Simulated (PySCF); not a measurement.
Ionisation energy of Am⁷¹⁺ by level of theory

Am⁷¹⁺ [Ar] 3d6 (5D) → Am⁷²⁺ [Ar] 3d5 (6S), as a difference of total energies. Calculation: PySCF 2.14, in an even-tempered Gaussian basis (17 s from 23 bohr⁻², ratio 2.5; 13 p from 30 bohr⁻², ratio 2.5; 7 d from 30 bohr⁻², ratio 2.5; 4 f from 110 bohr⁻², ratio 2.7; 3 g from 170 bohr⁻², ratio 2.7); scalar relativity by spin-free X2C-1e. Correlated levels: outer shells: [Ne] frozen; virtual orbitals above 40 to 60 times the deepest correlated orbital energy dropped. The calculations carry no spin-orbit coupling.

```
 method  ionisation energy (eV)
    UHF                  8842.8
    LDA                  8843.6
    PBE                  8846.1
   PBE0                  8845.9
 r2SCAN                  8846.7
r2SCANh                  8846.5
   BP86                  8847.5
```

**Question.** Estimate what SCS-MP2 (outer shells) gives.

**Answer.** 8844.3 eV, closest to LDA among the rows shown.

**Question.** Estimate what MP2 (outer shells) gives.

**Answer.** 8844.1 eV, closest to LDA among the rows shown.

Spin-orbit coupling is strong in these open shells (close to jj coupling). The scalar numbers leave it out and a first-order estimate fails, so it can dominate the gap to the real levels.

Breit and QED terms and the two-electron picture change are absent.

For comparison: 8770 ± 60 eV (theoretical estimate listed by NIST; NIST Atomic Spectra Database, ionization energies).
